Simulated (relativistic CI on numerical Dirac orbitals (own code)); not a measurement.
# Sg VII: computed level list

Method of calculation: Dirac-Coulomb-Breit CI, KLI orbitals optimised for each configuration, QED by a radiative potential, unscaled Slater integrals (own radial code, finite nucleus).

Configurations in the expansion (outside the closed core [Xe] 4f14 5d10): 5f¹⁴6s²6p⁶, 5f¹⁴6s²6p⁵6d, 5f¹³6s²6p⁶6d, 5f¹³6s²6p⁶7s, 5f¹⁴6s²6p⁵6f, 5f¹³6s²6p⁶5g, 5f¹⁴6s²6p⁵7s, 5f¹³6s²6p⁶7p, 5f¹⁴6s²6p⁵6g, 5f¹⁴6s6p⁶6d, 5f¹⁴6s²6p⁵7p, 5f¹³6s²6p⁶7d, 5f¹³6s²6p⁶6f. Double excitations out of closed p, d and f shells are left out; levels of such configurations are missing from the list, as are those of other unlisted configurations, and high levels can miss mixing partners.

```
No.  Configuration  Term  J  E (cm⁻¹)    %  Landé g
  1     5f¹⁴6s²6p⁶    ¹S  0         0  100         
  2   5f¹³6s²6p⁶6d   ³P°  2    246545   78    1.419
  3   5f¹³6s²6p⁶6d   ³H°  5    254544   53    1.028
  4   5f¹³6s²6p⁶6d   ³D°  3    258565   44    1.173
  5   5f¹³6s²6p⁶6d   ³G°  4    261560   38    1.098
  6   5f¹³6s²6p⁶6d   ³P°  1    267047   57    1.307
  7   5f¹⁴6s²6p⁵6d   ³P°  0    269458   88         
  8   5f¹³6s²6p⁶6d   ³H°  6    270460  100    1.166
  9   5f¹³6s²6p⁶6d   ¹D°  2    272067   46    1.056
 10   5f¹³6s²6p⁶6d   ³F°  4    276284   47    1.102
 11   5f¹³6s²6p⁶6d   ³D°  3    278849   47    1.146
 12   5f¹³6s²6p⁶6d   ³G°  5    280795   83    1.166
 13   5f¹⁴6s²6p⁵6d   ³P°  1    283413   48    1.156
 14   5f¹³6s²6p⁶6d   ³H°  4    283546   70    0.863
 15   5f¹³6s²6p⁶6d   ³F°  2    286256   43    0.882
 16   5f¹³6s²6p⁶6d   ¹P°  1    289144   52    0.976
 17   5f¹⁴6s²6p⁵6d   ³F°  3    290141   49    1.070
 18   5f¹⁴6s²6p⁵6d   ³D°  2    293713   51    1.163
 19   5f¹³6s²6p⁶6d   ³G°  3    293751   66    0.844
 20   5f¹³6s²6p⁶6d   ³P°  0    294620   88         
 21   5f¹³6s²6p⁶6d   ³D°  1    300463   63    0.837
 22   5f¹⁴6s²6p⁵6d   ³F°  4    301063   81    1.223
 23   5f¹³6s²6p⁶6d   ³H°  5    302110   46    1.036
 24   5f¹³6s²6p⁶6d   ³D°  2    303425   38    1.064
 25   5f¹⁴6s²6p⁵6d   ¹D°  2    306869   41    1.036
 26   5f¹³6s²6p⁶6d   ³F°  3    309181   46    1.008
 27   5f¹³6s²6p⁶6d   ³G°  4    310624   50    1.059
 28   5f¹⁴6s²6p⁵6d   ³D°  3    316178   59    1.204
 29   5f¹³6s²6p⁶7s   ³F°  4    318482   96    1.249
 30   5f¹³6s²6p⁶7s   ¹F°  3    319645   44    1.056
```

Energies count from the lowest computed level; ° marks odd parity.

The mean weight of the leading LS term, summed over parents, in these 30 levels is 60 %, and that of the leading jj configuration (from the same eigenvectors) 87 %, so jj coupling describes them better and the LS labels are nominal.

At this charge configurations can still be misplaced by up to about 7 % of their energy. Levels and lines within the n = 5 or 6 shells can be off by up to 10 % or somewhat more, and those that change n by about 2 %, since core polarisation is missing. Levels that differ in their count of f electrons can be misplaced by several ten thousand cm⁻¹, since the correlation energy of f electrons is missing or only estimated; rates across such gaps can be off by orders of magnitude.

LS names give the leading component of a level, which can be under half, so a name can repeat, a term be missing and a line seem to break the LS rules.

Time and hardware: the run behind this took 1.7 s of wall time on one thread of Arm Neoverse V2. The host was shared with other jobs.
